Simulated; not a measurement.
`COB(F)Cl` + H–F → `COB(F)F` + HCl at 600 K and 1 bar (ligand exchange at a B–Cl bond).

Gas-phase electronic energies from the program, PBE0-D4/def2-TZVP geometries. CCSD(T)/CBS is the MP2 limit (def2-TZVPP, def2-QZVPP) plus CCSD(T) − MP2 in def2-TZVPP, frozen cores. This one scheme is used for every species. One conformer a species, not always the lowest.

| species | CCSD(T)/CBS energy (Eh) | H − E (kJ/mol) | S (J/(mol·K)) |
| --- | --- | --- | --- |
| `COB(F)Cl` | -699.54205 | 183.1 | 405.5 |
| H–F | -100.39570 | 42.3 | 194.0 |
| `COB(F)F` | -339.57759 | 185.5 | 383.6 |
| HCl | -460.38127 | 35.4 | 207.2 |

H − E and S are ideal-gas, rigid-rotor, harmonic terms from PBE0-D4/def2-TZVP, for one conformer and one mirror image of each species. 1 Eh = 2625.50 kJ/mol, R = 8.31446 J/(mol·K).

Task: By hand: ΔE, ΔH, ΔS and ΔG.

Result: ΔE = (-339.57759) + (-460.38127) − (-699.54205) − (-100.39570) = -0.02111 Eh = -55.4 kJ/mol. Δ(H − E) = 185.5 + 35.4 − 183.1 − 42.3 = -4.5, so ΔH = -59.9 kJ/mol. ΔS = 383.6 + 207.2 − 405.5 − 194.0 = -8.7 J/(mol·K). ΔG = -59.9 − 600 × (-8.7)/1000 = -54.7 kJ/mol.

Task: By hand: the equilibrium constant, and the temperature at which ΔG would vanish if ΔH and ΔS stayed fixed.

Result: log₁₀ K = −ΔG/(RT ln 10) = 4.8. ΔG = 0 at ΔH/ΔS = 6885 K, far beyond where these terms or the molecules hold.

The number of gas molecules stays the same, so ΔS is small and ΔH decides. A doubt of 5 kJ/mol in ΔE shifts log₁₀ K by 0.4 here. Other conformers and mirror images would add mixing entropy, several J/(mol·K) or more a flexible species. Modes under 60 cm⁻¹, often nearly free rotors, make the harmonic entropy too high. These are equilibria of isolated gas molecules and say nothing of rates. Largest T1 diagnostic: 0.012 (customary marks: 0.02 for closed shells, 0.045 for open ones).

Wall times of runs on species here (2 to 8 atoms): CCSD(T)/def2-QZVPP single point (2 runs), 0.75 to 0.95 s each; PBE0-D4/def2-TZVPP single point (4 runs), 0.15 to 2.8 s each; PBE0-D4/def2-TZVP relaxation (4 runs), 0.65 to 45 s each; MP2/def2-QZVPP single point (2 runs), 21 to 25 s each; CCSD(T)/def2-TZVPP single point (4 runs), 0.25 s to 1.9 min each; PBE0-D4/def2-TZVP vibrational analysis (4 runs), 1.2 s to 1.9 min each. They ran on 2 threads (processor not recorded). The program was a development build.
